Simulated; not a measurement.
Reactions of `[AlH2][Br]`.

Isolated molecules relaxed with PBE0-D4/def2-TZVP; ΔE leaves out vibrations. CBS: MP2 limit from def2 TZ/QZ plus the TZ coupled-cluster correction, frozen cores. This one scheme is used for every species, atoms too. Functionals use def2-TZVPP. No spin–orbit coupling; open shells (•) take unrestricted orbitals. For Br, Mg outer-core shells are correlated without core-valence functions, so the limit isn't a true one: a few kJ/mol of doubt a bond, and 10 to 20 or more in all where bonds break to atoms. Scalar relativity is left out up to krypton. One conformer a species, not always the lowest. Close contacts that the SMILES don't draw, and that count in the energies: Al···F 2.08 Å in `C=C(F)[SiH2][O][AlH2]`.

```csv
reaction,CCSD/CBS(def2) (kcal/mol),HF/CBS(def2) (kcal/mol),B2PLYP (kcal/mol),ωB97M-V (kcal/mol),CCSD(T)/CBS(def2) (kcal/mol)
`[AlH2][Br]` + `[SiH3][O][Mg][N]([SiH3])[SiH3]` → `[SiH3][O][AlH][Br]` + `[MgH][N]([SiH3])[SiH3]`,-1.2,-3.8,-3.4,-4.7,-1.3
`[AlH2][Br]` → `[AlH][Br]`• + H•,88.3,67.5,85.4,88.1,88.2
`[AlH2][Br]` + `O[SiH2]B(O)F` → `O[SiH2][AlH2]` + `OB(F)Br`,20.1,21.8,20.0,20.2,19.8
`[AlH2][Br]` + `FC#CF` → `FC#[C][AlH2]` + `FBr`,42.9,46.4,40.6,41.6,41.5
`[AlH2][Br]` + `[SiH3]N[SiH3]` → `[AlH2][N]([SiH3])[SiH3]` + HBr,15.4,19.6,15.3,14.5,14.4
`[AlH2][Br]` + `N=C=O` → `O=C=[N][AlH2]` + HBr,4.4,2.9,3.7,4.6,4.7
`[AlH2][Br]` + `BC[SiH](F)Cl` → `[F][AlH][Br]` + `BC[SiH2]Cl`,-9.8,-8.3,-10.0,-8.8,-9.9
`[AlH2][Br]` + tert-butanol → `CC(C)(C)[O][AlH2]` + HBr,8.0,9.6,6.9,7.1,7.6
`[AlH2][Br]` + `C=C(F)[SiH2]O` → `C=C(F)[SiH2][O][AlH2]` + HBr,-3.6,-1.1,-3.4,-4.1,-4.1
`[AlH2][Br]` + H• → `[AlH][Br]`• + H₂,-21.8,-16.3,-22.9,-20.6,-21.9
```

Largest T1 diagnostic: 0.018, for `N=C=O`.

Wall-clock times of runs on species here (2 to 17 atoms): PBE0-D4/def2-TZVPP single point (24 runs), 0.05 to 11 s each on 2 to 4 threads, plus one NVIDIA H100 GPU for 2 of the runs; PBE0-D4/def2-TZVP vibrational analysis (20 runs), 0.15 s to 2.9 min each on 2 to 4 threads, plus one NVIDIA H100 GPU for one of the runs. They ran on various AMD EPYC, Arm Neoverse and Intel Xeon processors (where recorded). Some hosts and some GPUs were shared, and the program was a development build.
